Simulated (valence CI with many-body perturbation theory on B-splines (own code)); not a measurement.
# Hyperfine factors and g values of Mc³⁴⁺

Calculated by relativistic CI+MBPT: three valence electrons over a frozen Dirac-Fock core [Xe] 4f14 5d10, a basis of 8 s, 8 p, 9 d, 9 f, 6 g, 3 h, 2 i functions for each j, with the one-electron correlation potential Σ1 (screened to all orders), the two-electron term Σ2, the three-electron term Σ3, Breit, model QED; selected single and double excitations, second order for the rest, scaled by the run's own slope (own B-spline code, finite nucleus).

No measured spectrum was set against this ion. As an estimate, large intervals hold to a few tenths of a per cent, small ones and those within an open d or f shell to about a per cent. The start configuration was taken from a lighter ion of the sequence.

A/g_I is the dipole constant over the nuclear g factor μ/I (μ in nuclear magnetons, uniformly magnetised nucleus), B/Q the quadrupole constant per barn. Both hold the static response of the core; the bare values leave it out. Large factors of s and p1/2 electrons are usually good to 5 to 10 %; those of open d and f shells near neutrality can be off by tens of per cent, and small factors of p3/2, d and f electrons come from cancelling terms and can be off by a factor of two or in sign, in half-filled shells by more. B is blank for J = 1/2, where it vanishes, and for nearly pure S terms. Energies count from the lowest level.

Levels are named by their leading jj configuration (3d3/2^4 stands for four electrons in 3d with j = 3/2), which in mixed levels can hold well under half, so a name can repeat and another be missing. Letters in brackets count levels of one name in rising energy.

```csv
Level,E (cm⁻¹),g,A/g_I (MHz),A/g_I bare,B/Q (MHz/b),B/Q bare
(5f5/2^3) J=9/2,0.0,0.815,7590,7120,928,781
(5f5/2^3) J=3/2,28426,0.804,7580,6960,-478,-420
(5f5/2^3) J=5/2,47650,0.804,7820,7150,657,525
(5f5/2^2 5f7/2) J=11/2 [a],78283,0.979,4770,5450,3120,2150
(5f5/2^2 5f7/2) J=9/2 [a],93891,0.997,4480,5530,-2840,-2210
(5f5/2^2 5f7/2) J=5/2 [a],103870,0.997,4460,5130,-5970,-4520
(5f5/2^2 5f7/2) J=3/2 [a],104520,1.267,-208,2800,-3280,-2690
(5f5/2^2 5f7/2) J=13/2,105050,1.004,4350,5420,10100,7280
(5f5/2^2 5f7/2) J=7/2 [a],106440,0.988,4640,5570,-6750,-5050
(5f5/2^2 5f7/2) J=7/2 [b],118730,1.070,3210,4370,3220,2090
(5f5/2^2 5f7/2) J=15/2,119530,1.020,4030,5350,17400,12400
(5f5/2^2 5f7/2) J=5/2 [b],126950,1.095,2830,4590,6580,5010
(5f5/2^2 5f7/2) J=1/2,127520,0.230,17600,14900,,
(5f5/2^2 5f7/2) J=3/2 [b],127680,1.050,3630,5230,2130,1780
(5f5/2^2 5f7/2) J=11/2 [b],130020,1.039,3710,4930,6990,4660
(5f5/2^2 5f7/2) J=9/2 [b],140240,1.071,3180,4620,7520,5220
(5f5/2 5f7/2^2) J=13/2 [a],169420,1.050,3580,4520,6940,4950
(5f5/2^2 5f7/2) J=7/2 [c],181620,1.223,553,3230,12800,9120
(5f5/2 5f7/2^2) J=9/2 [a],184310,1.074,3170,4660,-4580,-3270
(5f5/2 5f7/2^2) J=15/2,189090,1.079,3060,4450,12600,8880
(5f5/2 5f7/2^2) J=11/2 [a],189820,1.097,2750,4030,1480,720
(5f5/2 5f7/2^2) J=7/2 [a],190050,1.086,2930,4330,-4150,-3050
(5f5/2^2 6s) J=7/2,191350,0.706,-294000,-280000,7970,6230
(5f5/2 5f7/2^2) J=3/2 [a],192750,1.283,-418,1750,-1320,-817
(5f5/2^2 6s) J=9/2,201740,0.982,297000,284000,8370,6560
(5f5/2 5f7/2^2) J=5/2 [a],202440,1.176,1510,3480,-7070,-5270
(5f5/2 5f7/2^2) J=9/2 [b],203070,1.099,2740,3850,4750,3370
(5f5/2 5f7/2^2) J=1/2,209460,0.426,15200,12600,,
(5f5/2^2 6s) J=3/2,209880,0.528,-534000,-509000,-3550,-2730
(5f5/2 5f7/2^2) J=11/2 [b],210930,1.088,2890,4540,2110,1440
(5f5/2 5f7/2^2) J=13/2 [b],214130,1.053,3530,4810,8610,6470
(5f5/2^2 6s) J=5/2,217440,1.060,531000,507000,-5220,-4020
(5f5/2 5f7/2^2) J=3/2 [b],218010,1.004,4280,5170,6100,4280
(5f5/2 5f7/2^2) J=17/2,218460,1.055,3460,4660,23100,16800
(5f5/2 5f7/2^2) J=5/2 [b],223280,0.978,4850,5970,-701,-308
(5f5/2 5f7/2^2) J=7/2 [b],232610,1.152,1870,2580,16300,11900
(5f5/2 5f7/2^2) J=9/2 [c],242150,1.076,3140,4800,3720,2900
(5f5/2 5f7/2^2) J=7/2 [c],251550,1.057,3350,5120,4500,3310
(5f5/2^2 6s) J=1/2,261810,2.208,2640000,2520000,,
(5f7/2^3) J=15/2,267770,1.099,2750,3810,10600,7620
```

Cost: the run behind this needed 2.9 min of wall time on one thread of Intel Xeon at 2.3 GHz. The host was shared, so the time is rough.
